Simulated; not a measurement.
Neutral sulfur, configuration [Ne] 3s2 3p3 4s1 (not the ground configuration). Calculated with a radial shooting solver on a logarithmic mesh with Libxc functionals: Dirac Kohn-Sham, PW91, spin-unpolarised, spherical densities, point nucleus; open shells fill j = l - 1/2 first.

Spin-orbit splittings of the eigenvalues, e(l+1/2) - e(l-1/2), with zeta = 2 splitting/(2l+1) and mean radii in bohr:

| shell | occ. | splitting (eV) | zeta (eV) | <r> j=l-1/2 | <r> j=l+1/2 |
|---|---|---|---|---|---|
| 2p | 6 | 1.266 | 0.8441 | 0.4407 | 0.4430 |
| 3p | 3 | 0.09805 | 0.06537 | 1.912 | 1.920 |

Timing: the run behind this took 0.07 s on one thread of Arm Neoverse V2. The host was shared with other jobs.
